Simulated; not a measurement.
Lr4+, configuration [Hg] 5f13 6p5 6d1 (not the ground configuration).

Method: scalar-relativistic Kohn-Sham, LDA (Slater exchange, VWN5 correlation), spin-polarised, spherical densities, point nucleus; open shells are filled with parallel spins first (spin-orbit coupling, left out, can overturn this in heavy ions); computed with a radial shooting solver on a logarithmic mesh with Libxc functionals.

Energy parts (eV):
part                       energy
total                 -1021153.92
kinetic                1279041.35
electron-nucleus      -2653429.94
Hartree                 368564.45
exchange-correlation    -15329.77

Orbitals (lengths in bohr, moments of r in powers of bohr):
| orbital | occ. | eigenvalue (eV) | <1/r> | <r> |
|---|---|---|---|---|
| 1s up | 1 | -154286.8 | 154.7 | 0.01138 |
| 1s down | 1 | -154286.7 | 154.7 | 0.01138 |
| 2s up | 1 | -30227.20 | 36.44 | 0.04778 |
| 2s down | 1 | -30227.13 | 36.44 | 0.04778 |
| 2p up | 3 | -23870.27 | 27.98 | 0.04635 |
| 2p down | 3 | -23870.18 | 27.98 | 0.04635 |
| 3s up | 1 | -7929.962 | 13.21 | 0.1239 |
| 3s down | 1 | -7929.750 | 13.21 | 0.1239 |
| 3p up | 3 | -6212.092 | 10.89 | 0.1312 |
| 3p down | 3 | -6211.867 | 10.89 | 0.1312 |
| 3d up | 5 | -4995.321 | 9.950 | 0.1202 |
| 3d down | 5 | -4995.122 | 9.950 | 0.1202 |
| 4s up | 1 | -2181.927 | 5.787 | 0.2655 |
| 4s down | 1 | -2181.730 | 5.787 | 0.2655 |
| 4p up | 3 | -1624.700 | 4.885 | 0.2919 |
| 4p down | 3 | -1624.509 | 4.885 | 0.2919 |
| 4d up | 5 | -1161.294 | 4.400 | 0.3014 |
| 4d down | 5 | -1161.085 | 4.400 | 0.3014 |
| 4f up | 7 | -701.4683 | 4.059 | 0.2898 |
| 4f down | 7 | -701.2156 | 4.059 | 0.2898 |
| 5s up | 1 | -548.3541 | 2.701 | 0.5338 |
| 5s down | 1 | -547.7160 | 2.702 | 0.5337 |
| 5p up | 3 | -367.5175 | 2.264 | 0.6098 |
| 5p down | 3 | -366.7745 | 2.265 | 0.6096 |
| 5d up | 5 | -206.0566 | 1.909 | 0.7004 |
| 5d down | 5 | -205.2024 | 1.910 | 0.6998 |
| 6s up | 1 | -117.3573 | 1.162 | 1.151 |
| 6s down | 1 | -115.9626 | 1.164 | 1.149 |
| 6p up | 3 | -73.8004 | 0.9036 | 1.432 |
| 6p down | 2 | -72.2351 | 0.9047 | 1.432 |
| 5f up | 7 | -58.7181 | 1.388 | 0.9472 |
| 5f down | 6 | -57.5852 | 1.393 | 0.9435 |
| 6d up | 1 | -38.2899 | 0.6303 | 1.994 |
| 7s up | 0 | -37.4107 | 0.5006 | 2.549 |
| 6d down | 0 | -36.8158 | 0.6252 | 2.012 |
| 7s down | 0 | -36.2750 | 0.4939 | 2.578 |
| 7p up | 0 | -26.9803 | 0.4029 | 3.164 |
| 7p down | 0 | -26.2134 | 0.3945 | 3.220 |

The highest occupied level is 6d up at -38.290 eV. The density falls to 0.001 e/bohr^3 at r = 3.30 bohr. Spin moment in Bohr magnetons: 3.

Run time: the calculation behind this needed 0.37 s of wall time on one thread (processor not recorded).
